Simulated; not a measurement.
The astatine ion At81+, configuration [He] 2s2 (the NIST ground configuration). Method: scalar-relativistic Kohn-Sham, BLYP, spin-polarised, spherical densities, finite nucleus; Fermi nuclear charge, rms radius 5.5391 fm; computed with a radial shooting solver on a logarithmic mesh with Libxc functionals.

Radial electron density D(r) = 4 pi r^2 rho(r):

r (bohr),D(r) (e/bohr)
0.00165,28.30
0.001816,31.97
0.001999,36.01
0.002183,40.04
0.002403,44.81
0.002645,49.94
0.002888,54.95
0.003179,60.72
0.0035,66.75
0.003821,72.43
0.004207,78.70
0.00463,84.92
0.005056,90.44
0.005566,96.10
0.006127,101.2
0.00669,105.1
0.007364,108.4
0.008106,110.4
0.008852,110.9
0.009744,109.9
0.01073,107.2
0.01171,103.0
0.01289,96.89
0.01419,89.24
0.0155,81.18
0.01706,71.68
0.01878,62.01
0.0205,53.52
0.02257,45.25
0.02484,38.54
0.02713,34.10
0.02986,31.28
0.03287,30.45
0.0359,31.12
0.03951,32.81
0.04349,34.75
0.0475,36.06
0.05228,36.36
0.05755,35.07
0.06284,32.40
0.06917,28.11
0.07614,22.90
0.08315,17.86
0.09153,12.70
0.1007,8.334
0.11,5.252
0.1211,2.902
0.1333,1.448
0.1456,0.6951
0.1602,0.2781
0.1764,0.09760
0.1926,0.03302
0.212,0.008759

D(r) has 2 maxima, at r = 0.00878, 0.0510 bohr, and minima at 0.0329 bohr, inside which lie 2.08 electrons.

The calculation behind this took 0.06 s of wall time on one thread (processor not recorded).
